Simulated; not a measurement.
cis-FeMe2(PF3)4 (C2H6F12FeP4): single points at one geometry.

```yaml
crystal:
  periodic: [false, false, false]
  atoms:
    - {symbol: C, position_ang: [-0.384310, -0.030297, 1.997797]}
    - {symbol: C, position_ang: [2.019874, -0.003286, 0.107695]}
    - {symbol: F, position_ang: [-0.546454, 1.258831, -3.009356]}
    - {symbol: F, position_ang: [-0.541997, -1.161569, -3.049211]}
    - {symbol: F, position_ang: [1.543591, 0.049778, -2.878724]}
    - {symbol: F, position_ang: [-2.980922, -1.203040, 0.582053]}
    - {symbol: F, position_ang: [-3.001761, -0.001573, -1.515153]}
    - {symbol: F, position_ang: [-2.984781, 1.203685, 0.580060]}
    - {symbol: F, position_ang: [1.075248, 2.853573, -0.916571]}
    - {symbol: F, position_ang: [1.145489, 2.472714, 1.466615]}
    - {symbol: F, position_ang: [-0.931093, 3.077723, 0.418663]}
    - {symbol: F, position_ang: [-0.937362, -3.086254, 0.317657]}
    - {symbol: F, position_ang: [1.139126, -2.520258, 1.388144]}
    - {symbol: F, position_ang: [1.071918, -2.823908, -1.006088]}
    - {symbol: Fe, position_ang: [-0.103230, 0.002098, -0.111022]}
    - {symbol: P, position_ang: [0.094322, 0.035820, -2.185495]}
    - {symbol: P, position_ang: [-2.186676, 0.001017, -0.125676]}
    - {symbol: P, position_ang: [0.264702, 2.026837, 0.203751]}
    - {symbol: P, position_ang: [0.261479, -2.031805, 0.138994]}
    - {symbol: H, position_ang: [-0.938211, -0.926065, 2.341739]}
    - {symbol: H, position_ang: [-0.955766, 0.844857, 2.365851]}
    - {symbol: H, position_ang: [0.613417, -0.026351, 2.472223]}
    - {symbol: H, position_ang: [2.488291, -0.869033, -0.399462]}
    - {symbol: H, position_ang: [2.285520, -0.024933, 1.179815]}
    - {symbol: H, position_ang: [2.489596, 0.881430, -0.364300]}
basis:
  gaussian: {orbitals: def2-TZVP, fitting: {mean_field: def2-universal-jkfit}, initial_orbitals: start.molden}
hamiltonian: {xc: {name: B2PLYP}}
scf: {omitted_lower_state_checks: [starts]}
```

The file start.molden holds the orbitals of an earlier run on this structure, at another level or in another basis.

```sh
$ dft run in.yaml --threads 2 --pin off --events-out ev --progress --plain --max-ram 22528MiB --backend cuda --devices 0, --max-vram 18GiB
```

It prints (some lines left out):

```
Functional definition: B2PLYP
1958 factors; integrals over basis functions are off by at most 1.6e0 eV
mean field evaluation 1: about -106265.8206 eV, gradient 2.4e1 eV
mean field evaluation 2: about -106266.6844 eV, gradient 1.1e0 eV
mean field evaluation 4: about -106266.6900 eV, gradient 9.5e-2 eV
mean field evaluation 8: about -106266.6900 eV, gradient 1.9e-6 eV
mean field -106266.69002907 eV, -3905.2288284189 hartree, gradient 1.9e-6 eV, S^2 0.000000; 0 other end points of the search recorded, 0 dependent functions left out
39 core orbitals not correlated: weight in the atoms' cores, before any rotation towards them, 1.000 or more for the frozen orbitals, at most 0.000 for the correlated occupied ones
reference -106266.69023401 eV, -3905.2288359500 hartree; 67, 67 occupied and 557, 557 virtual orbitals, 1958 factors
second order -165.10745583 eV of doubles, -0.00000000 eV of singles
Total energy: -106311.26924708 eV, -3906.8670844637 hartree
Checks for a lower state left out: starts
```

Hardware: 2 threads of AMD EPYC 7R13 on a shared host and a share (18 GiB) of an NVIDIA H100 80GB HBM3. Wall time 13 s, peak host memory 3.2 GiB.

As the first input, with `gaussian: {orbitals: def2-SVP, initial_orbitals: start.molden}`, `correlation: {method: mp2}`, `output: {orbitals: {seedname: orbitals}}` and without the key `hamiltonian` (abridged; 6.5 s):

```
Functional definition: HF
mean field -106024.00977613 eV, -3896.3104936179 hartree, gradient 3.3e-6 eV, S^2 0.000000
39 core orbitals not correlated: weight in the atoms' cores, before any rotation towards them, 1.000 or more for the frozen orbitals, at most 0.000 for the correlated occupied ones
second order -98.94960732 eV of doubles, -0.00000000 eV of singles
Total energy: -106122.95938346 eV, -3899.9468246166 hartree
Checks for a lower state left out: starts
```

First input, but with `gaussian: {orbitals: STO-3G}`, `hamiltonian: {xc: hf}`, `output: {orbitals: {seedname: orbitals}}` (abridged; 3.4 s):

```
Functional definition: HF
mean field -104785.20818196 eV, -3850.7853747221 hartree, gradient 2.1e-5 eV, S^2 0.000000
Total energy: -104785.20818196 eV, -3850.7853747221 hartree
Checks for a lower state left out: starts
```

The first input with `gaussian: {orbitals: def2-SVP, initial_orbitals: start.molden}`, `hamiltonian: {xc: pbe}`, `correlation: {method: rpa}` (abridged; 8 s):

```
Functional definition: PBE
mean field -106229.29419654 eV, -3903.8545569210 hartree, gradient 1.7e-6 eV, S^2 0.000000
39 core orbitals not correlated: weight in the atoms' cores, before any rotation towards them, 1.000 or more for the frozen orbitals, at most 0.000 for the correlated occupied ones
Total energy: -106160.13797283 eV, -3901.3131125757 hartree
Checks for a lower state left out: starts
```

Geometry: PBE-D4/def2-SVP.

Correlated methods freeze 39 core orbitals; core or outer-core shells of Fe are correlated, in sets that lack core-valence functions. Single mean-field runs in def2-TZVP are fitted with def2-universal-jkfit.
